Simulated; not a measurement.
Gas-phase electronic energies from the program, PBE0-D4/def2-TZVP geometries. CCSD(T)/CBS is the MP2 limit (def2-TZVPP, def2-QZVPP) plus CCSD(T) − MP2 in def2-TZVPP, frozen cores. DFT in def2-TZVPP. Scalar relativity is left out up to krypton. Each species was taken in one conformer, which may not be the lowest.

`[OH][Zn-]1[O]C(C(F)(F)F)=CC(C(F)(F)F)=[O+]1` + `FB(Cl)CCl` → `[OH][Zn][CH2]Cl` + `F[B-]1(Cl)OC(C(F)(F)F)=CC(C(F)(F)F)=[O+]1`  (redistribution)

(1) Is it downhill or uphill in electronic energy at CCSD(T)/CBS, and by how much? (Best estimate.)

(2) What do these levels give: PBE-D4, revPBE-D4, PBE-QIDH, LC-ωPBE, RPA@PBE/def2-TZVPP, HF/CBS(def2)? (Best estimate.)

Largest T1 diagnostic among the species: 0.016.

## Answers

(1) The program gave: Uphill: ΔE = +0.10 eV.

(2) The calculation gave: PBE-D4 -0.11, revPBE-D4 -0.09, PBE-QIDH 0.00, LC-ωPBE -0.02, RPA@PBE/def2-TZVPP 0.09, HF/CBS(def2) 0.50 eV.

The D4 term adds −0.03 eV with B3LYP and −0.02 eV with PBE0; it sums over pairs of atoms, weighted by their polarisabilities, and B3LYP, whose exchange is more repulsive, gets the larger term. At CCSD(T), def2-SVP lies +0.30 eV from the extrapolated value and def2-TZVPP −0.04 eV. From r2SCAN to r2SCAN0 (25 % exact exchange), in def2-TZVPP and without D4, ΔE moves by +0.04 eV.

B3LYP here is the variant with VWN-RPA as its local correlation; programs differ in this.

Wall-clock times of runs on species here (7 to 17 atoms): revPBE-D4/def2-TZVPP single point (4 runs), 2.3 to 3.7 s each on 2 to 11 threads, plus one NVIDIA H100 GPU for 2 of the runs; PBE0-D4/def2-TZVP vibrational analysis (2 runs), 2.5 min each on 2 threads. They ran on various AMD EPYC and Arm Neoverse processors. The hosts were shared with other jobs. The program was a development build.
